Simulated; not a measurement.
The numbers below are computed, except where a source is named.
The nitrogen ion N+, configuration [He] 2s1.75 2p2.25 (fractional occupations, a model configuration).

Code: a radial shooting solver on a logarithmic mesh with Libxc functionals. Model: scalar-relativistic Kohn-Sham, PBE, spin-unpolarised, spherical densities, finite nucleus; Fermi nuclear charge, rms radius 2.5582 fm.

Energy parts (eV):
| part | energy |
|---|---|
| total | -1465.207 |
| kinetic | 1462.912 |
| electron-nucleus | -3365.611 |
| Hartree | 605.456 |
| exchange-correlation | -167.965 |

Orbitals (lengths in bohr, moments of r in powers of bohr):
orbital  occ.  eigenvalue (eV)    <r^4>
1s          2        -401.7239  0.01339
2s       1.75         -32.4897    6.444
2p       2.25         -20.7121    9.590

The highest occupied level is 2p at -20.712 eV. The density falls to 0.001 e/bohr^3 at r = 3.04 bohr. The electron density at the nucleus is 211.6 e/bohr^3 (large components only). Summed over all electrons, <r^2> = 8.038 bohr^2, which gives a Langevin (diamagnetic) susceptibility term of -6.37 x 10^-6 cm^3/mol.

The calculation behind this needed 0.04 s of wall time on one thread (processor not recorded).
